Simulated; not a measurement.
Polarisabilities and homonuclear dispersion coefficients (atomic units). Level of theory: scalar-relativistic Kohn-Sham, LB94 model potential, spin-polarised, spherical densities, finite nucleus; open shells are filled with parallel spins first (spin-orbit coupling, left out, can overturn this in heavy ions); Fermi nuclear charge, rms radius of each element as measured or else 0.836 A^(1/3) + 0.57 fm (a radial shooting solver on a logarithmic mesh with Libxc functionals). Response by self-consistent Sternheimer equations with the Hartree and adiabatic LDA kernel, the relativistic mass of each level held fixed and spin-orbit coupling left out. For heavy and open-shell atoms this level of theory can miss by tens of per cent. "Uncoupled" leaves out the induced potential. Quadrupole and octupole values are given only where no p, d or f shell is open.

species      configuration  alpha1 (bohr^3)  alpha1, uncoupled  alpha2 (bohr^5)  alpha3 (bohr^7)     C6     C8  recommended alpha1
Pu            [Rn] 5f6 7s2            107.9              213.0                -                -      -      -          132 +/- 20
Ni+               [Ar] 3d9            6.576              8.829                -                -  22.30      -                   -
Tl3+        [Xe] 4f14 5d10            5.243              8.557            20.37            73.93  30.82  438.4                   -
Sn+      [Kr] 4d10 5s2 5p1            22.61              38.12                -                -  165.1      -                   -

Recommended values: Schwerdtfeger and Nagle, table of static dipole polarisabilities (2023 update), measured or computed.

Timing: 4 timed runs behind this took 1.3 to 9.4 s of wall time each, on one thread (processor not recorded).
